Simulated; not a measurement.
Consider the formal exchange of groups at a Ga–F bond: `[F][GaH][ZnH]` + `COCO` → `CO[CH2][GaH][ZnH]` + `OF`.

Gas-phase electronic energies from the program, PBE0-D4/def2-TZVP geometries. CBS: MP2 limit from def2 TZ/QZ plus the TZ coupled-cluster correction, frozen cores. This one scheme is used for every species. Functionals use def2-TZVPP. B3LYP here is the variant with VWN-RPA as its local correlation; programs differ in this. For Ga outer-core shells are correlated without core-valence functions, which leaves a few kJ/mol of doubt a bond. Scalar relativity is left out up to krypton. One conformer a species, not always the lowest.

```csv
level,ΔE (eV)
PBE-D4,4.90
r2SCAN-D4,5.17
PBE,4.96
B3LYP,5.23
MP2/def2-TZVPP,5.44
HF/def2-QZVPP,5.87
HF/CBS(def2),5.88
MP2/CBS(def2),5.47
```

(1) What does CCSD(T)/CBS give? (Estimate.)

Largest T1 diagnostic among the species: 0.016.

## Answers

(1) The calculation gave: +5.24 eV. The listed levels differ from it by -0.34, -0.07, -0.28, -0.01, 0.20, 0.63, 0.64, 0.23 eV.

The D4 term adds −0.10 eV with B3LYP and −0.06 eV with PBE0; it sums over pairs of atoms, weighted by their polarisabilities, and B3LYP, whose exchange is more repulsive, gets the larger term. In def2-TZVPP, CCSD(T) changes the Hartree–Fock value by −0.61 eV (the triples alone add −0.10 eV) and MP2 by −0.39 eV. From PBE to PBE0 (25 % exact exchange), in def2-TZVPP and without D4, ΔE moves by +0.22 eV.

Wall times of runs on species here (3 to 12 atoms): PBE0-D4/def2-TZVPP single point (4 runs), 0.3 to 2.8 s each on 2 threads, plus one NVIDIA H100 GPU for one of the runs; PBE0-D4/def2-TZVP vibrational analysis (2 runs), 3.3 to 61 s each on 2 threads. They ran on AMD EPYC 7R13 or Arm Neoverse V2. The hosts and some GPUs were shared, so the times are rough. The program was a development build.
